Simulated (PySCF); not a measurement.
PySCF input:

```python
from pyscf import gto, scf, dft

mol = gto.M(
    atom='''
    C    -1.04781679    0.10932284   -0.37262433
    Si    0.55917462   -0.05617424    0.25288161
    H    -1.75364330   -0.72226473   -0.31024367
    H    -1.53931018    1.08500344   -0.38271922
    H     1.75140953   -0.23223646   -0.61163372
    ''',
    basis='def2-tzvpd',
    charge=1,
    spin=0,
    verbose=4,
)

mf = dft.RKS(mol, xc='tpssh').density_fit(auxbasis='def2-universal-jkfit')
mf.grids.level = 3
mf.conv_tol = 1e-9
mf.max_cycle = 100
mf.max_memory = 1500
mf.kernel()
if not mf.converged:
    mf = mf.newton()
    mf.kernel(mf.make_rdm1())
mf.analyze()
```

Which total energy does the run end on?

-329.02967 Eh (TPSSh/def2-TZVPD).
